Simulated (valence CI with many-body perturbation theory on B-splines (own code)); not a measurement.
Results of a calculation; reference values are marked as such.
A CI+MBPT run for Cm XCII

Method: configuration interaction combined with many-body perturbation theory (CI+MBPT): three valence electrons over a frozen Dirac-Fock core [He], a basis of 11 s, 11 p, 10 d, 8 f, 5 g, 2 h functions for each j, with the one-electron correlation potential Σ1 (screened to all orders), the two-electron term Σ2, the three-electron term Σ3, Breit, model QED; selected single and double excitations, second order for the rest, scaled by the run's own slope (own B-spline code, finite nucleus).

Command, and the settings that its task file holds:

```sh
python run_cv.py task.json out
```

```
atom Cm  Z=96  mass_number=247  rms_radius_fm=5.8153
core [He]
valence 2s2 2p1
avg = 1
basis = M
breit = 1
cap = 32000
capref = 2000
cscale = 1
de = 0.0
dress = 0
eps = 2e-08
extrap = 1
h = 0.27
hh = 1
l2 = 3
lcore = 6
maxit = 60
n2 = 5
natural = 1
nlev = 150
nno = [5, 5, 5, 4, 2, 1]
nroot = 36
nsp = [6, 6, 5, 4, 3, 1]
pt2 = 1
qed = 1
rpa = 1
s1 = 1
s2 = 1
s3 = 1
screen = 1
tol = 2e-05
whole = 1
```

(1) Roughly how long does this run take on one core of Arm Neoverse V2, and how much memory?

Log. The first blocks belong to the next ion, which gives the ionisation energy. Fields: 2J, parity (1 odd), roots, reference size, generating configurations, candidates as configurations/state functions, variational space P, stored matrix elements, Davidson steps; e2 is the range of second-order energies in hartree. The first line gives the box (bohr), its intervals, the orbitals and the steps of their self-consistent field. Window is the range of levels sought, series limit the energy at which the first omitted orbital would enter, core excitation an estimate of the first excitation out of the core, left out the lowest levels not solved, and shifts from estimates the range by which levels moved from their first estimate, all in cm⁻¹.

```
rmax 1.6 intervals 54 orbitals 83 references ['2s2 2p', '2s 2p2', '2p3'] scf 2 t 0.4
2J=0 par=0 roots 2 ref 20 generators 2 cand 396/396 P 379/379 nnz 0 it 0
2J=0 par=0 roots 2 ref 20 generators 2 cand 37/37 P 394/394 nnz 0 it 0
   second order: generators 3 cand 22/22 e2 -0.00000 -0.00000
2J=0 par=1 roots 2 ref 17 generators 2 cand 344/344 P 319/319 nnz 0 it 0
2J=0 par=1 roots 2 ref 17 generators 2 cand 42/42 P 339/339 nnz 0 it 0
   second order: generators 3 cand 22/22 e2 -0.00000 -0.00000
2J=2 par=1 roots 2 ref 40 generators 2 cand 922/922 P 767/767 nnz 0 it 0
2J=2 par=1 roots 2 ref 40 generators 2 cand 195/195 P 850/850 nnz 0 it 0
   second order: generators 2 cand 112/112 e2 -0.00000 -0.00000
reference levels 1013, estimated 767, window 245362127 1/cm; series limit 263398872, core excitation 857470648
2J=1 par=1 roots 27 ref 80 generators 23 cand 11812/17372 P 4860/7168 nnz 4.3e+06 it 5
2J=1 par=1 roots 27 ref 80 generators 27 cand 10468/15324 P 9695/14816 nnz 1.6e+07 it 6
   second order: generators 32 cand 6500/9048 e2 -0.00001 -0.00000
2J=1 par=0 roots 28 ref 82 generators 24 cand 11827/17404 P 4832/7170 nnz 4.3e+06 it 5
2J=1 par=0 roots 28 ref 82 generators 28 cand 10518/15356 P 9773/15087 nnz 1.6e+07 it 5
   second order: generators 33 cand 5577/7439 e2 -0.00002 -0.00000
2J=3 par=1 roots 35 ref 122 generators 28 cand 19713/42524 P 3663/7224 nnz 5.1e+06 it 4
2J=3 par=1 roots 35 ref 122 generators 35 cand 18694/40462 P 11521/25242 nnz 4.6e+07 it 7
   second order: generators 40 cand 10836/22444 e2 -0.00003 -0.00000
2J=3 par=0 roots 33 ref 120 generators 25 cand 19693/42465 P 3628/7223 nnz 5.1e+06 it 4
2J=3 par=0 roots 33 ref 120 generators 32 cand 18655/40402 P 11535/25414 nnz 4.6e+07 it 7
   second order: generators 36 cand 10748/22211 e2 -0.00002 -0.00000
2J=5 par=0 roots 27 ref 121 generators 23 cand 20862/57112 P 3457/7222 nnz 5.2e+06 it 5
2J=5 par=0 roots 27 ref 121 generators 28 cand 19939/55050 P 10966/27785 nnz 5.8e+07 it 6
   second order: generators 33 cand 12430/34487 e2 -0.00003 -0.00000
2J=5 par=1 roots 25 ref 116 generators 20 cand 19760/53529 P 3416/7216 nnz 5.1e+06 it 5
2J=5 par=1 roots 25 ref 116 generators 25 cand 18863/51468 P 10528/26533 nnz 5.3e+07 it 7
   second order: generators 29 cand 12848/34893 e2 -0.00003 -0.00000
2J=7 par=1 roots 15 ref 92 generators 14 cand 16345/50279 P 3389/7182 nnz 4.7e+06 it 5
...
2J=11 par=1 roots 2 ref 29 generators 4 cand 4258/12258 P 2115/5612 nnz 5e+06 it 4
   second order: generators 5 cand 4030/11380 e2 -0.00001 -0.00000
2J=11 par=0 roots 1 ref 26 generators 1 cand 2663/7626 P 1404/3253 nnz 1.4e+06 it 4
2J=11 par=0 roots 1 ref 26 generators 1 cand 2470/6898 P 1461/3513 nnz 1.7e+06 it 4
   second order: generators 1 cand 2413/6638 e2 -0.00000 -0.00000
2J=13 par=0 roots 1 ref 10 generators 1 cand 2117/6235 P 1531/3718 nnz 2.6e+06 it 4
2J=13 par=0 roots 1 ref 10 generators 2 cand 2319/6118 P 1666/4274 nnz 3.8e+06 it 4
   second order: generators 2 cand 2184/5562 e2 -0.00000 -0.00000
left out: unestimated 272582276, estimated 258288817, shifts from estimates -17 to 35
operators 0.2
```

The Davidson iterations converged.

The last digits are not significant, and no measured levels were compared; by estimate large intervals hold to a few tenths of a per cent, small ones and those within an open d or f shell to about a per cent.

* Valence energy: -3958.103 hartree
* Ionisation energy: 35201 eV (NIST: 35200 ± 300 eV (theoretical))
* Reference configurations for the orbitals: 2s2 2p, 2s 2p2, 2p3
* Radial orbitals: 83
* Box radius: 1.623 bohr
* Largest variational space: 27785
* Lowest levels: (2s^2 2p1/2) J=1/2 0, (2s 2p1/2^2) J=1/2 439, (2s^2 2p3/2) J=3/2 5049, (2s 2p1/2 2p3/2) J=3/2 [a] 5359, (2s 2p1/2 2p3/2) J=5/2 5402, (2s 2p1/2 2p3/2) J=3/2 [b] 5515, (2s 2p1/2 2p3/2) J=1/2 5516, (2p1/2^2 2p3/2) J=3/2 5961, (2s 2p3/2^2) J=5/2 10427, (2s 2p3/2^2) J=1/2 10587, (2s 2p3/2^2) J=3/2 10588, (2p1/2 2p3/2^2) J=3/2 10934, (2p1/2 2p3/2^2) J=5/2 10953, (2p1/2 2p3/2^2) J=1/2 11042 eV

Levels are named by their leading jj configuration (3d3/2^4 stands for four electrons in 3d with j = 3/2), which in mixed levels can hold well under half, so a name can repeat and another be missing. Letters in brackets count levels of one name in rising energy.

Results:

(1) 73 s on 1 thread of Arm Neoverse V2, with other jobs on the host, peak memory 0.88 GiB.
